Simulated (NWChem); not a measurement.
System: CH7AlS; SMILES of its parts S.[CH3][AlH2]

```xyz
10

Al    -0.7809    -0.8065    -0.0007
H     -1.5983    -0.6507     1.3801
H     -1.5828    -0.6401    -1.3894
C      0.9281    -1.8133     0.0055
H      1.5493    -1.6184    -0.8950
H      0.7266    -2.9073     0.0145
H      1.5505    -1.6047     0.9022
S      0.1199     1.6261     0.0124
H      1.0518     1.4758     0.9975
H      1.0584     1.4834    -0.9675
```
Atoms are numbered in this order, from 1.

Level: PBE-D3(BJ)/def2-SVP (NWChem), optimised geometry, unscaled harmonic frequencies. 

**Question.** List the harmonic frequencies with IR intensities, and the thermochemistry.

**Answer.** 
| frequency (cm⁻¹) | IR intensity (km/mol) |
|---|---|
| 107 | 14.4 |
| 112 | 3.1 |
| 122 | 0.9 |
| 209 | 9.4 |
| 273 | 13.5 |
| 394 | 1.9 |
| 394 | 10.9 |
| 549 | 35.3 |
| 570 | 1.0 |
| 611 | 47.7 |
| 696 | 326.5 |
| 721 | 77.4 |
| 748 | 220.6 |
| 1139 | 1.9 |
| 1165 | 15.6 |
| 1379 | 0.8 |
| 1384 | 1.9 |
| 1825 | 269.5 |
| 1828 | 135.4 |
| 2603 | 2.0 |
| 2626 | 1.6 |
| 2953 | 8.2 |
| 3041 | 11.4 |
| 3051 | 14.2 |

The zero-point energy is 40.7 kcal/mol. The thermal correction to the enthalpy at 298.15 K (with zero-point energy) is 46.0 kcal/mol, the heat capacity Cv is 24.6 cal/(mol K) and the entropy at 298.15 K and 1 atm (symmetry number 1) comes out as 82.4 cal/(mol K). The dipole moment is 3.86 D.

Rigid rotor and harmonic oscillator.
